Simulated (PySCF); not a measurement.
Isomers of C6H12OSi2, mass 156.043 u with the commonest isotopes. Level of theory: PBE0/pcSseg-1 in PySCF (dipole) on a GFN2-xTB geometry, gas phase. One conformer each, none proved a minimum here; rigid rotors.

**Question.** Order these by radius of gyration √(Σ m r²/M), largest first.
A. `[CH2:1]=[C:2]1[CH2:3][CH2:4][C@@H:5]2[SiH2:6][O:7][SiH2:8][C@H:9]12` with C1–C2–C3–C4 -165°, C2–C3–C4–C5 -33°, C3–C4–C5–Si6 155°, C4–C5–Si6–O7 -91°
B. `[SiH3:1][O:2][C:3]1=[CH:4][SiH2:5][C@H:6]2[CH2:7][C@@H:8]1[CH2:9]2` with Si1–O2–C3–C4 -3°
C. `[CH3:1][C:2]1=[C:3]2[SiH2:4][O:5][SiH2:6][C@H:7]2[CH2:8][CH2:9]1` with C2–C3–Si4–O5 149°, C3–Si4–O5–Si6 2°, Si4–O5–Si6–C7 10°, O5–Si6–C7–C8 -138°
D. `[CH3:1][C:2]#[C:3]/[CH:4]=[CH:5]\[CH2:6][SiH2:7][O:8][SiH3:9]` with C4–C5–C6–Si7 97°, C5–C6–Si7–O8 -179°

**Answer.** D (2.878 Å), B (2.317 Å), C (2.160 Å), A (2.100 Å).

**Question.** Order these by dipole moment, largest first.
A. `[CH2:1]=[C:2]1[CH2:3][CH2:4][C@@H:5]2[SiH2:6][O:7][SiH2:8][C@H:9]12` with C1–C2–C3–C4 -165°, C2–C3–C4–C5 -33°, C3–C4–C5–Si6 155°, C4–C5–Si6–O7 -91°
B. `[CH3:1][C:2]#[C:3]/[CH:4]=[CH:5]\[CH2:6][SiH2:7][O:8][SiH3:9]` with C4–C5–C6–Si7 97°, C5–C6–Si7–O8 -179°
C. `[CH3:1][C:2]1=[C:3]2[SiH2:4][O:5][SiH2:6][C@H:7]2[CH2:8][CH2:9]1` with C2–C3–Si4–O5 149°, C3–Si4–O5–Si6 2°, Si4–O5–Si6–C7 10°, O5–Si6–C7–C8 -138°
D. `[SiH3:1][O:2][C:3]1=[CH:4][SiH2:5][C@H:6]2[CH2:7][C@@H:8]1[CH2:9]2` with Si1–O2–C3–C4 -3°

**Answer.** C (2.47 D), A (1.65 D), B (0.95 D), D (0.56 D).

**Question.** Order these by out-of-plane moment Σ m c² = (Ia + Ib − Ic)/2, smallest first.
A. `[CH2:1]=[C:2]1[CH2:3][CH2:4][C@@H:5]2[SiH2:6][O:7][SiH2:8][C@H:9]12` with C1–C2–C3–C4 -165°, C2–C3–C4–C5 -33°, C3–C4–C5–Si6 155°, C4–C5–Si6–O7 -91°
B. `[SiH3:1][O:2][C:3]1=[CH:4][SiH2:5][C@H:6]2[CH2:7][C@@H:8]1[CH2:9]2` with Si1–O2–C3–C4 -3°
C. `[CH3:1][C:2]#[C:3]/[CH:4]=[CH:5]\[CH2:6][SiH2:7][O:8][SiH3:9]` with C4–C5–C6–Si7 97°, C5–C6–Si7–O8 -179°
D. `[CH3:1][C:2]1=[C:3]2[SiH2:4][O:5][SiH2:6][C@H:7]2[CH2:8][CH2:9]1` with C2–C3–Si4–O5 149°, C3–Si4–O5–Si6 2°, Si4–O5–Si6–C7 10°, O5–Si6–C7–C8 -138°

**Answer.** D (20.39 u·Å²), A (41.06 u·Å²), B (44.43 u·Å²), C (45.64 u·Å²).

| SMILES | point group | Ia (u·Å²) | Ib (u·Å²) | Ic (u·Å²) | κ | μa (D) | μb (D) | μc (D) |
| --- | --- | --- | --- | --- | --- | --- | --- | --- |
| CC#C/C=C\C[SiH2]O[SiH3] | C1 | 320.32 | 1017.75 | 1246.80 | -0.84 | 0.04 | 0.77 | 0.55 |
| CC1=C2[SiH2]O[SiH2][C@H]2CC1 | C1 | 276.83 | 471.84 | 707.89 | -0.36 | 2.38 | 0.63 | 0.20 |
| [SiH3]OC1=C[SiH2][C@H]2C[C@@H]1C2 | near Cs | 206.95 | 675.23 | 793.33 | -0.88 | 0.37 | 0.42 | 0.04 |
| C=C1CC[C@@H]2[SiH2]O[SiH2][C@H]12 | C1 | 251.86 | 477.27 | 647.01 | -0.55 | 0.99 | 1.21 | 0.52 |

Time and hardware: 4 timed runs behind this (PBE0/pcSseg-1 NMR shielding; inputs of 21 atoms) took 2.5 to 3.4 min of wall time each, on one thread of Intel Xeon at 2.5 GHz. The hosts were shared with other jobs, which can slow a run.
